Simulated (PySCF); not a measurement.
Calculated properties of `C[O][Ga]([O]C)[O]C`

C3H9GaO3.
Atom-mapped SMILES: `[CH3:1][O:2][Ga:3]([O:4][CH3:5])[O:6][CH3:7]` (hydrogens: H8, H9, H10 on C1; H11, H12, H13 on C5; H14, H15, H16 on C7)

Geometry (PBE0-D3(BJ)/def2-SVP, Å), atoms numbered from 1 in this order:
```xyz
16
C3H9GaO3 angstrom
C     -1.5225   -2.3406    0.3030
O     -1.4814   -0.9453    0.1693
Ga     0.0043   -0.0031   -0.0050
O     -0.0838    1.7565   -0.1545
C     -1.2815    2.4868   -0.1504
O      1.5766   -0.8121   -0.0099
C      2.7998   -0.1414   -0.1585
H     -0.5243   -2.8024    0.4075
H     -2.1149   -2.6138    1.1939
H     -2.0133   -2.7972   -0.5751
H     -1.4122    3.0124   -1.1131
H     -2.1773    1.8619    0.0156
H     -1.2531    3.2524    0.6449
H      3.4654   -0.3795    0.6898
H      3.3071   -0.4722   -1.0823
H      2.6960    0.9574   -0.2069
```

From PBE0-D3(BJ)/def2-SVP geometry optimisation, gas phase (PySCF):

- Rotational constants A, B, C: 1.883, 1.870, 0.955 GHz

**B3LYP/def2-SVPD ground state, ΔSCF and vertical TDDFT (core frozen in the response) (PySCF)**

* Dipole moment: 0.03 D
* HOMO energy: -7.66 eV
* LUMO energy: -1.20 eV
* HOMO–LUMO gap: 6.46 eV
* Lowest singlet excitation: 5.31 eV (234 nm, f = 0.000 summed over 2 states within 0.01 eV)
* Strongest line among the 10 lowest singlet transitions: S7/S8 at 6.84 eV (181 nm, f = 0.234 summed over these states)
* Lowest triplet excitation (Tamm–Dancoff): 5.04 eV
* Static isotropic polarisability: 77.3 au
* Vertical ionisation energy: 9.63 eV
* Electronic spatial extent ⟨r²⟩ about the centre of nuclear charge: 1246 bohr²

From PBE0/pcSseg-1 ground state and GIAO shieldings, non-relativistic (PySCF):

- Lowest Hirshfeld atomic charge: -0.28 e on O2/O4/O6
- Highest Hirshfeld atomic charge: +0.65 e on Ga3
- 13C chemical shifts (computed TMS as zero) by class: 56.9 (C1/C5/C7) ppm
- 1H chemical shifts (computed TMS as zero) by class: 3.88 (H8/H9/H10/H11/H12/H13/H14/H15/H16) ppm
- Isotropic shieldings of nuclei other than C and H, by class: 314 (O2/O4/O6), 1528 (Ga3) ppm
- Mayer bond orders between heavy atoms: C1–O2 0.91, O2–Ga3 0.88, Ga3–O4 0.88, O4–C5 0.91, Ga3–O6 0.88, O6–C7 0.91

**B3LYP/pcJ-1 Ga:pcSseg-1 indirect spin-spin coupling, non-relativistic, gas phase; spin–dipole term left out (PySCF)**

- Largest of the computed one-bond spin–spin couplings (means over like bonds): 13C–1H +146.2 (C1–H8 and 8 like it), 17O–13C +20.9 (O2–C1 and 2 like it) Hz

Monoisotopic mass (most abundant isotopes): 161.9807 u.

S1 lies 1.15 eV below the HOMO–LUMO gap. The 10 singlets span 5.31 to 6.87 eV, and their oscillator strengths add up to 0.34. The rotational constants are those of a nearly oblate symmetric top. The ΔSCF ionisation energy exceeds −ε(HOMO) by 1.97 eV with B3LYP. The vertical singlet–triplet gap S1 − T1 is 0.27 eV (TDDFT singlet less Tamm–Dancoff triplet). The largest Löwdin shares of the LUMO are 0.46 on Ga3, 0.12 on O6, 0.12 on O2 and 0.12 on O4. No computed singlet falls in the visible range (750 to 380 nm, 1.65 to 3.26 eV); S1 lies 2.05 eV above its blue end.

The calculation is non-relativistic and has no spin–orbit coupling, an omission that weighs most on gallium. Atoms bound to Ga lack the heavy atom's spin–orbit term in their shielding, so their NMR values are less reliable. NMR classes are plain means over equivalent atoms (diastereotopic ones count apart unless rotation or inversion swaps them), as if these changed places fast; in this geometry the members of some classes differ.

For the NMR shielding job (PBE0/pcSseg-1), hardware: an Arm Neoverse V1 with one thread, no GPU (shared host). Cost: 26 s of wall time.

One conformer stands for the species.
